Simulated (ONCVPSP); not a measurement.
# francium (Fr): excitation energies, all-electron against ONCV

```json
{
 "Element": "francium",
 "Generator": "ONCVPSP 4.0.1",
 "Type": "optimised norm-conserving Vanderbilt (ONCV)",
 "Functional": "PBE",
 "Relativity": "scalar-relativistic",
 "Frozen core": "[Xe] 4f14 5d10",
 "Valence charge": "9",
 "Reference configuration": "6s2 6p6 (charge +1)",
 "Partial waves": "6s: rc 2.05 bohr, ncon 3, nbas 8, qcut 3.9 1/bohr, 3 projectors, debl 3.7 Ha; 6p: rc 3.70 bohr, ncon 4, nbas 8, qcut 2.9 1/bohr, 2 projectors, debl 2.7 Ha; d scattering state at 0.26 Ha: rc 3.60 bohr, ncon 4, nbas 8, qcut 2.4 1/bohr, 1 projector",
 "Local potential": "polynomial inside 1.60 bohr (lpopt 4, dvloc0 0 Ha)",
 "Core correction": "Teter function, fcfact 2.5, rcfact 1.45"
}
```

In the p channel the program set the typed energies aside and used -0.640, 0.050 Ha. In the d channel the program set the typed energies aside and used 0.050 Ha.

Energies are relative to the spin-unpolarised reference configuration 6s2 6p6; without spin polarisation the order of configurations can differ from experiment.

| valence configuration | charge | ΔE all-electron (eV) | error AE − PS (meV) |
| --- | --- | --- | --- |
| 6s2 6p6 7p1 | 0 | -2.429 | +0.5 |
| 6s1 6p6 7s1 | +1 | 29.273 | -21 |

What are ΔE and the potential's error for 6s2 6p6 7s0.5?

ΔE = -2.501 eV all-electron; the error (AE − PS) is +0.5 meV.

What are ΔE and the potential's error for 6s2 6p6 7s1?

ΔE = -4.035 eV all-electron; the error (AE − PS) is +0.8 meV.

Timing: the ONCVPSP run behind this took 6.5 s of wall time on one thread (processor not recorded).
